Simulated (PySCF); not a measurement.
# A survey of ²⁹Si NMR shifts

Averaged over atoms made equivalent by symmetry, fast rotation or ring inversion, non-relativistic Hamiltonian, one conformer, gas phase. σ from GIAO-PBE0/pcSseg-1; GFN2-xTB structure; PySCF 2.14.

Shieldings were converted by a linear fit to measured shifts: ²⁹Si: δ = 279.94 − 0.822σ (rms 8.9 ppm, 72 shifts, 25.8 ppm with the 6 outliers that the fit left out vs TMS, solution or neat liquid). Occasional misses reach two or three times the rms, and more in compound classes unlike the fitted ones.

Give the ²⁹Si shifts of `CN[Si]([SiH3])([SiH3])[SiH3]`, `N#CC[Si@H](F)N[SiH2]CF`, `[SiH3]C[SiH2][SiH2]N[SiH3]`, `CC#C[SiH2][Si]([SiH3])([SiH3])Cl`, `C#C[C@H](CC)[Si](F)(P)P`, `C=CS[SiH2]SCC#CC`, `[SiH3]CN([SiH3])[SiH2][SiH3]`, `C[SiH2][SiH2]N([SiH3])[SiH3]`.

Answers


| compound | environment | δ (ppm) |
| --- | --- | --- |
| [CH3:1][NH:2][Si:3]([SiH3:4])([SiH3:5])[SiH3:6] | Si3: silicon bonded to N, 3 Si | -41.1 |
| [CH3:1][NH:2][Si:3]([SiH3:4])([SiH3:5])[SiH3:6] | Si4/5/6: silicon bonded to Si, 3 H (×3) | -103.0 |
| [N:1]#[C:2][CH2:3][Si@H:4]([F:5])[NH:6][SiH2:7][CH2:8][F:9] | Si4: silicon bonded to C, F, N, H | -17.3 |
| [N:1]#[C:2][CH2:3][Si@H:4]([F:5])[NH:6][SiH2:7][CH2:8][F:9] | Si7: silicon bonded to C, N, 2 H | -36.0 |
| [SiH3:1][CH2:2][SiH2:3][SiH2:4][NH:5][SiH3:6] | Si4: silicon bonded to N, Si, 2 H | -45.1 |
| [SiH3:1][CH2:2][SiH2:3][SiH2:4][NH:5][SiH3:6] | Si6: silicon bonded to N, 3 H | -51.8 |
| [SiH3:1][CH2:2][SiH2:3][SiH2:4][NH:5][SiH3:6] | Si1: silicon bonded to C, 3 H | -66.1 |
| [SiH3:1][CH2:2][SiH2:3][SiH2:4][NH:5][SiH3:6] | Si3: silicon bonded to C, Si, 2 H | -71.7 |
| [CH3:1][C:2]#[C:3][SiH2:4][Si:5]([SiH3:6])([SiH3:7])[Cl:8] | Si5: silicon bonded to Cl, 3 Si | -20.6 |
| [CH3:1][C:2]#[C:3][SiH2:4][Si:5]([SiH3:6])([SiH3:7])[Cl:8] | Si4: silicon bonded to C, Si, 2 H | -83.6 |
| [CH3:1][C:2]#[C:3][SiH2:4][Si:5]([SiH3:6])([SiH3:7])[Cl:8] | Si6/7: silicon bonded to Si, 3 H (×2) | -93.9 |
| C#C[C@H](CC)[Si](F)(P)P | silicon bonded to C, F, 2 P | 47.0 |
| C=CS[SiH2]SCC#CC | silicon bonded to 2 S, 2 H | -15.4 |
| [SiH3:1][CH2:2][N:3]([SiH3:4])[SiH2:5][SiH3:6] | Si5: silicon bonded to N, Si, 2 H | -34.8 |
| [SiH3:1][CH2:2][N:3]([SiH3:4])[SiH2:5][SiH3:6] | Si4: silicon bonded to N, 3 H | -47.3 |
| [SiH3:1][CH2:2][N:3]([SiH3:4])[SiH2:5][SiH3:6] | Si1: silicon bonded to C, 3 H | -75.2 |
| [SiH3:1][CH2:2][N:3]([SiH3:4])[SiH2:5][SiH3:6] | Si6: silicon bonded to Si, 3 H | -106.2 |
| [CH3:1][SiH2:2][SiH2:3][N:4]([SiH3:5])[SiH3:6] | Si3: silicon bonded to N, Si, 2 H | -37.8 |
| [CH3:1][SiH2:2][SiH2:3][N:4]([SiH3:5])[SiH3:6] | Si5/6: silicon bonded to N, 3 H (×2) | -44.2 |
| [CH3:1][SiH2:2][SiH2:3][N:4]([SiH3:5])[SiH3:6] | Si2: silicon bonded to C, Si, 2 H | -77.8 |

Time and hardware: 8 timed runs behind this (PBE0/pcSseg-1 NMR shielding; inputs of 17 to 20 atoms) needed 52 to 85 s of wall time each (median 62 s), on one thread of Arm Neoverse N1 or Arm Neoverse V1. The hosts were shared with other jobs.
